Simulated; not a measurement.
Tm+, 68 electrons, occupied as [Xe] 4f13 6s1 (the NIST ground configuration).

Calculated with a radial shooting solver on a logarithmic mesh with Libxc functionals: Dirac Kohn-Sham, PBE, spin-unpolarised, spherical densities, finite nucleus; open shells are shared between the two j in proportion to 2j + 1; Fermi nuclear charge, rms radius 5.2256 fm.

Energy parts (hartree):
| part | energy |
|---|---|
| total | -13580.4516 |
| kinetic | 15033.8360 |
| electron-nucleus | -33643.3519 |
| Hartree | 5315.7891 |
| exchange-correlation | -286.7248 |

Orbitals (lengths in bohr, moments of r in powers of bohr; <r^-3> diverges for s and p1/2; r(max) is where P^2 peaks):
orbital	occ.	eigenvalue (hartree)	<r>	<r^-3>	r(max)
1s1/2	2	-2175.914	0.02001	-	0.01261
2s1/2	2	-367.1111	0.08430	-	0.07207
2p1/2	2	-349.9672	0.07008	-	0.05403
2p3/2	4	-313.9467	0.07746	12820	0.06035
3s1/2	2	-82.69180	0.2205	-	0.2035
3p1/2	2	-75.13803	0.2103	-	0.1912
3p3/2	4	-67.53188	0.2241	2813	0.2043
3d3/2	4	-54.63075	0.1973	480.3	0.1611
3d5/2	6	-52.96842	0.2016	418.0	0.1648
4s1/2	2	-16.48401	0.4978	-	0.4648
4p1/2	2	-13.44463	0.5062	-	0.4665
4p3/2	4	-11.72827	0.5381	635.0	0.4945
4d3/2	4	-6.72534	0.5652	93.02	0.4962
4d5/2	6	-6.41313	0.5765	79.45	0.5053
4f5/2	5.57143	-0.38262	0.7942	11.76	0.4932
4f7/2	7.42857	-0.33864	0.8165	11.16	0.4987
5s1/2	2	-2.20423	1.231	-	1.093
5p1/2	2	-1.38544	1.392	-	1.193
5p3/2	4	-1.17541	1.506	75.71	1.283
6s1/2	1	-0.33679	3.587	-	3.108

The highest occupied level is 6s1/2 at -9.164 eV. Summed over all electrons, <r^2> = 51.74 bohr^2, which gives a Langevin (diamagnetic) susceptibility term of -41 x 10^-6 cm^3/mol.

Run time: the calculation behind this took 0.17 s (wall time) on one thread (processor not recorded).
